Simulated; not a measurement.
Cu(PH3)(vinyl) (C₂H₆CuP). Total charge 0; triplet. Geometry r2SCAN-D4/def2-SVP.

Cartesian coordinates in Å:
```
Cu -0.2467 0.2245 0.4577
P 0.1086 1.9046 -0.8581
H 1.4309 2.4279 -0.9115
H -0.5552 3.1563 -0.6943
H -0.1022 1.8150 -2.2685
C -0.4600 -1.3052 1.5221
C 0.0653 -1.9221 0.3564
H -0.7828 -1.6821 2.5018
H 1.1306 -2.2010 0.2767
H -0.5885 -2.4179 -0.3824
```

B3LYP takes the VWN-RPA correlation. HSE06 is defined as in plane-wave codes, on full-range PBE exchange. At HF/STO-3G the charge 0 triplet is spin-contaminated (final ⟨S²⟩ up to 3.17, 2.00 for a pure state). The order of the spin states hangs on the level: the singlet lies 2.29 eV below the triplet at PBE0-D4/def2-TZVP, but 5.62 eV above it at HF/STO-3G. The triplet is doubtful at HF/STO-3G (⟨S²⟩ 3.17, where a pure state has 2.00).

Q: Estimate the α-spin orbital energies around the gap (eV) with HF/STO-3G, revPBE-D4/def2-TZVP, r2SCAN-D4/def2-TZVP, B3LYP-D4/def2-TZVP, HSE06-D4/def2-TZVP.

A: 
```tsv
orbital	HF/STO-3G	revPBE-D4/def2-TZVP	r2SCAN-D4/def2-TZVP	B3LYP-D4/def2-TZVP	HSE06-D4/def2-TZVP
HOMO−13	-19.59	-13.54	-14.29	-15.08	-15.09
HOMO−12	-18.00	-10.59	-10.98	-11.86	-11.74
HOMO−11	-17.88	-10.43	-10.88	-11.72	-11.57
HOMO−10	-16.77	-10.33	-10.79	-11.62	-11.47
HOMO−9	-16.22	-10.03	-10.47	-11.30	-11.18
HOMO−8	-16.13	-9.33	-9.72	-10.53	-10.39
HOMO−7	-14.91	-7.17	-7.46	-8.39	-8.28
HOMO−6	-14.88	-6.83	-7.02	-8.29	-8.17
HOMO−5	-14.19	-6.81	-7.01	-8.23	-8.12
HOMO−4	-14.06	-6.34	-6.53	-7.96	-7.86
HOMO−3	-13.48	-6.23	-6.40	-7.92	-7.79
HOMO−2	-10.77	-6.12	-6.29	-7.50	-7.34
HOMO−1	-7.20	-3.98	-4.32	-4.86	-4.75
HOMO	-5.34	-3.15	-3.40	-3.84	-3.64
LUMO	5.75	-1.21	-1.07	-0.64	-0.81
LUMO+1	6.57	-0.90	-0.80	-0.40	-0.56
LUMO+2	7.32	-0.75	-0.31	-0.31	-0.42
LUMO+3	11.33	1.00	1.40	1.54	1.42
LUMO+4	11.85	1.30	1.88	1.91	1.79
LUMO+5	13.37	1.81	2.31	2.39	2.26
β HOMO	-4.56	-5.87	-5.97	-6.84	-6.58
β LUMO	7.33	-2.24	-2.02	-1.62	-1.70
```

Timing: 5 timed runs behind this (inputs of 10 atoms) took 0.45 to 8 s of wall time each (median 6.5 s), on 4 threads of Arm Neoverse V1. Of these: revPBE-D4/def2-TZVP single point, 3.6 s; B3LYP-D4/def2-TZVP single point, 7 s; r2SCAN-D4/def2-TZVP single point, 8 s. Launch command: `dft run in.yaml --threads 4 --pin off --events-out ev --progress --plain --max-ram 3916MiB`. Each time covers all that its run computed. The hosts were shared, so the times are rough. The program was a development build.
